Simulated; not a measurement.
Cost and result for the atomization energy of `C[S][Zn][Cl]` (7 atoms, 6 bonds).

```xyz
7

C    -0.933    0.456    0.604
S    -0.027    1.002   -0.884
Zn    1.457   -0.540   -1.100
Cl    2.911   -2.036   -1.326
H    -1.410   -0.511    0.455
H    -1.709    1.203    0.771
H    -0.289    0.425    1.481
```

Total charge 0; spin multiplicity 1. For Zn the d shell is correlated and the shells below it are frozen. Scalar relativity is left out up to krypton. The structure was optimised at the PBE0-D4/def2-TZVP level. It is one conformer, not always the lowest. Program: an electronic-structure code. All runs use 4 threads of a server CPU on a shared host. Times are those of one run each, without the atoms' runs, and a repeat can differ threefold. Electronic energies, without spin–orbit coupling; frozen cores. CCSD(T)/CBS adds CCSD(T) − MP2 in def2-TZVPP to the MP2 limit, and its time is that of the two runs behind it. T1 = 0.013. With those shells the extrapolation isn't a true limit. B3LYP takes the VWN-RPA correlation (the form of Gaussian; ORCA's B3LYP/G).

CCSD(T)/CBS is a level of theory with its own doubt, some kJ/mol a heavy atom from the limit and from the frozen cores, so smaller differences don't rank the functionals.

```tsv
level	functions	wall time	atomization (kJ/mol)	difference from CCSD(T)/CBS	per bond
LDA (SPW92)/def2-TZVPP	221	0.75 s	2455.1	306.8	51.1
CCSD(T)/def2-SVP	96	2 s	1985.6	-162.7	-27.1
BHLYP-D4/def2-TZVPP	221	2.3 s	2071.6	-76.7	-12.8
CAM-B3LYP-D4/def2-TZVPP	221	2.5 s	2127.8	-20.5	-3.4
B3LYP-D4/def2-TZVPP (with forces)	221	2.7 s	2110.7	-37.6	-6.3
r2SCAN-D4/def2-TZVPP (with forces)	221	2.7 s	2170.1	21.8	3.6
PBE-QIDH/def2-TZVPP	221	2.9 s	2152.9	4.6	0.8
r2SCANh-D4/def2-TZVPP	221	3 s	2158.7	10.4	1.7
B97M-V/def2-TZVPP	221	4.2 s	2153.2	4.9	0.8
ωB97X-V/def2-TZVPP	221	5.5 s	2163.4	15.1	2.5
MP2/def2-QZVPP	387	9 s	2172.5	24.2	4.0
CCSD(T)/def2-TZVPP	221	27 s	2075.5	-72.8	-12.1
CCSD(T)/CBS(def2)	–	36 s	2148.3	0.0	0.0
```

In def2-TZVPP, CCSD(T) changes the Hartree–Fock value by +493.5 kJ/mol (the triples alone add +35.0 kJ/mol) and MP2 changes it by +545.6 kJ/mol; breaking electron pairs costs correlation energy, which Hartree–Fock lacks. From PBE to PBE0 (25 % exact exchange), in def2-TZVPP and without D4, the atomization energy moves by −17.3 kJ/mol: exact exchange takes away binding that semilocal exchange gives to molecules. At CCSD(T), def2-SVP lies −162.8 kJ/mol from the extrapolated value and def2-TZVPP −72.8 kJ/mol: correlation converges slowly with the basis, and small sets miss more of it in the bonded molecule than in its fragments.

Hardware for the timed runs behind this: 2 to 4 threads of Intel Xeon 6975P-C (where recorded). Some machines were shared, and the program was a development build.
